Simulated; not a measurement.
Reactions of C3H5FOS (`C=C(O)SCF`).

Isolated molecules relaxed with PBE0-D4/def2-TZVP; ΔE leaves out vibrations. CCSD(T)/CBS adds triple-zeta CCSD(T) − MP2 to the extrapolated MP2 energy (def2 sets, frozen cores). This one scheme is used for every species. Functionals use def2-TZVPP. Elements past krypton have def2 core potentials. For Sn outer-core shells are correlated without core-valence functions, which leaves a few kJ/mol of doubt a bond. One conformer a species, not always the lowest.

```json
{"reaction": "`C=C(O)SCF` + `[NH2][SnH3]` → `FC[NH][SnH3]` + `C=C(O)S`", "PBE0-D4 (eV)": "-0.03", "CCSD(T)/CBS(def2) (eV)": "-0.03"}
{"reaction": "`C=C(O)SCF` + `C=C` → `C=CC(=C)O` + `FCS`", "PBE0-D4 (eV)": "-0.29", "CCSD(T)/CBS(def2) (eV)": "-0.27"}
{"reaction": "`C=C(O)SCF` + CH₃SH → `C=C(O)SC` + `FCS`", "PBE0-D4 (eV)": "0.04", "CCSD(T)/CBS(def2) (eV)": "0.03"}
{"reaction": "`C=C(O)SCF` + `N=CO` → `N=COCF` + `C=C(O)S`", "PBE0-D4 (eV)": "0.51", "CCSD(T)/CBS(def2) (eV)": "0.49"}
```

Largest T1 diagnostic: 0.014, for `N=CO`.

Wall times of runs on species here: PBE0-D4/def2-TZVP vibrational analysis (7 runs), 7.5 s to 2.2 min each. They ran on 2 to 4 threads of various AMD EPYC, Arm Neoverse and Intel Xeon processors (where recorded). Some shared hosts; development build.
